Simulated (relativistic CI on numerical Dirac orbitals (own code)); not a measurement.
# Line list: Electric-dipole lines, Md⁶⁰⁺

Computed by Dirac-Coulomb-Breit CI, KLI orbitals optimised for each configuration, model QED, unscaled Slater integrals (own radial code, finite nucleus).

CI space (outside the closed core [Ar] 3d10): 4s2.4p6.4d5, 4s2.4p6.4d4.4f, 4s2.4p5.4d6, 4s2.4p5.4d5.4f, 4s.4p6.4d6, 4s.4p6.4d5.4f, 4s2.4p6.4d4.5s, 4s2.4p6.4d3.4f.5s, 4s2.4p6.4d4.5p, 4s2.4p6.4d4.5d, 4s2.4p5.4d5.5s, 4s2.4p6.4d4.5f, 4p6.4d6.4f, 4s2.4p6.4d3.5s.5p, 4s.4p6.4d4.4f.5s, 4s2.4p6.4d4.5g, 4s2.4p6.4d4.6s, 4p6.4d7, 4p5.4d8, 4p5.4d7.4f, 4s2.4p6.4d3.5s2, 4s2.4p6.4d2.4f.5s2, 4s2.4p5.4d3.4f.5s2, 4s.4p6.4d3.4f.5s2. Double excitations out of closed p, d and f shells are left out; levels of such configurations are missing from the list, as are those of other unlisted configurations, and high levels can miss mixing partners. These lack a partner that the ground configuration has and come out too high: 4s2.4p5.4d5.5s.

| λ vac (Å) | Lower | Upper | A (s⁻¹) | gf | Branching (%) |
| --- | --- | --- | --- | --- | --- |
| 26.638 | 4s2.4p6.4d5 2D_5/2 [1] | 4s2.4p6.4d4.4f 2F°_5/2 [99] | 8.89e+12 | 5.68e+00 | 99.6 |
| 26.659 | 4s2.4p6.4d5 2G_9/2 [6] | 4s2.4p6.4d4.4f 2H°_9/2 [273] | 1.78e+12 | 1.90e+00 | 23.9 |
| 26.696 | 4s2.4p6.4d5 4G_7/2 [3] | 4s2.4p6.4d4.4f 2G°_7/2 [260] | 2.28e+12 | 1.95e+00 | 47.4 |
| 26.703 | 4s2.4p6.4d5 6S_5/2 [2] | 4s2.4p6.4d4.4f 4P°_3/2 [234] | 5.74e+12 | 2.46e+00 | 80.6 |
| 26.742 | 4s2.4p6.4d5 2D_5/2 [1] | 4s2.4p6.4d4.4f 2P°_3/2 [95] | 7.68e+12 | 3.30e+00 | 99.5 |
| 26.797 | 4s2.4p6.4d5 2D_5/2 [1] | 4s2.4p5.4d6 2F°_7/2 [94] | 1.38e+12 | 1.19e+00 | 74.5 |
| 26.811 | 4s2.4p6.4d5 6S_5/2 [11] | 4s2.4p6.4d4.4f 6P°_3/2 [400] | 7.26e+12 | 3.13e+00 | 82.2 |
| 26.832 | 4s2.4p6.4d5 4G_7/2 [3] | 4s2.4p6.4d4.4f 4F°_5/2 [249] | 5.99e+12 | 3.88e+00 | 80.2 |
| 26.836 | 4s2.4p6.4d5 2H_11/2 [4] | 4s2.4p6.4d4.4f 2I°_11/2 [254] | 4.54e+12 | 5.88e+00 | 63.9 |
| 26.839 | 4s2.4p6.4d5 2D_5/2 [7] | 4s2.4p6.4d4.4f 2G°_7/2 [272] | 2.33e+12 | 2.01e+00 | 36.9 |
| 26.862 | 4s2.4p6.4d5 6S_5/2 [2] | 4s2.4p6.4d4.4f 4D°_5/2 [227] | 6.75e+12 | 4.38e+00 | 85.0 |
| 26.898 | 4s2.4p6.4d5 6S_5/2 [2] | 4s2.4p6.4d4.4f 4D°_7/2 [225] | 1.85e+12 | 1.60e+00 | 42.5 |
| 26.911 | 4s2.4p6.4d5 2D_5/2 [7] | 4s2.4p6.4d4.4f 2F°_5/2 [269] | 3.98e+12 | 2.59e+00 | 55.1 |
| 26.959 | 4s2.4p6.4d5 2F_7/2 [8] | 4s2.4p6.4d4.4f 2H°_9/2 [273] | 5.04e+12 | 5.49e+00 | 67.6 |
| 27.002 | 4s2.4p6.4d5 2D_3/2 [10] | 4s2.4p6.4d4.4f 2F°_5/2 [299] | 4.66e+12 | 3.06e+00 | 90.7 |
| 27.007 | 4s2.4p6.4d5 2G_9/2 [6] | 4s2.4p6.4d4.4f 2G°_9/2 [258] | 3.50e+12 | 3.83e+00 | 54.2 |
| 27.047 | 4s2.4p6.4d5 2G_9/2 [6] | 4s2.4p6.4d4.4f 2I°_11/2 [254] | 2.46e+12 | 3.23e+00 | 34.6 |
| 27.050 | 4s2.4p6.4d5 2D_5/2 [1] | 4s2.4p6.4d4.4f 2F°_7/2 [90] | 5.97e+12 | 5.24e+00 | 97.8 |
| 27.093 | 4s2.4p6.4d5 4D_3/2 [5] | 4s2.4p6.4d4.4f 2F°_5/2 [240] | 4.75e+12 | 3.13e+00 | 85.0 |
| 27.115 | 4s2.4p6.4d5 2H_11/2 [4] | 4s2.4p6.4d4.4f 2I°_13/2 [237] | 3.01e+12 | 4.64e+00 | 96.6 |
| 27.224 | 4s2.4p6.4d5 4G_11/2 [13] | 4s2.4p6.4d4.4f 4G°_11/2 [397] | 2.57e+12 | 3.43e+00 | 42.8 |
| 27.255 | 4s2.4p6.4d5 4G_7/2 [3] | 4s2.4p6.4d4.4f 4F°_9/2 [228] | 2.33e+12 | 2.59e+00 | 69.0 |
| 27.275 | 4s2.4p6.4d5 2H_11/2 [4] | 4s2.4p6.4d4.4f 4H°_13/2 [230] | 3.72e+12 | 5.81e+00 | 95.1 |
| 27.296 | 4s2.4p6.4d5 4G_11/2 [13] | 4s2.4p6.4d4.4f 2I°_13/2 [393] | 3.36e+12 | 5.25e+00 | 60.5 |
| 27.304 | 4s2.4p6.4d5 2H_11/2 [4] | 4s2.4p6.4d4.4f 2H°_11/2 [229] | 2.97e+12 | 3.99e+00 | 52.7 |
| 27.339 | 4s2.4p6.4d5 4G_7/2 [3] | 4s2.4p6.4d4.4f 4F°_9/2 [223] | 1.89e+12 | 2.12e+00 | 62.0 |
| 27.448 | 4s2.4p6.4d5 2D_5/2 [7] | 4s2.4p6.4d4.4f 2F°_7/2 [242] | 2.79e+12 | 2.52e+00 | 58.7 |
| 27.488 | 4s2.4p6.4d5 2I_13/2 [15] | 4s2.4p6.4d4.4f 2K°_15/2 [395] | 6.09e+12 | 1.10e+01 | 100.0 |
| 27.507 | 4s2.4p6.4d5 2I_13/2 [15] | 4s2.4p6.4d4.4f 2I°_13/2 [393] | 2.18e+12 | 3.47e+00 | 39.4 |
| 27.523 | 4s2.4p6.4d5 2G_9/2 [6] | 4s2.4p6.4d4.4f 2H°_11/2 [229] | 2.62e+12 | 3.58e+00 | 46.5 |

Terms are leading LS components. Brackets give the number of a level in order of energy, since labels repeat. The list gives strong lines, with weight on those to low levels, without lines whose two gauges differ by over a factor of 2.5, among the lowest 400 of 10805 levels, so that lines to higher ones, which can be the strongest, are missing. Levels whose partners in the same complex of configurations lie outside the list can be far off, and so can their lines. Rates are taken at the computed energies, electric ones in the length gauge.

At this charge energies of transitions that change n are usually good to better than 1 %, and those within a shell (Δn = 0) to a few per cent.

LS names give the leading component of a level, which can be under half, so a name can repeat, a term be missing and a line seem to break the LS rules.

The calculation behind this took 12 s of wall time on one thread of AMD EPYC 7B13 (Zen 3). The host was shared with other jobs.
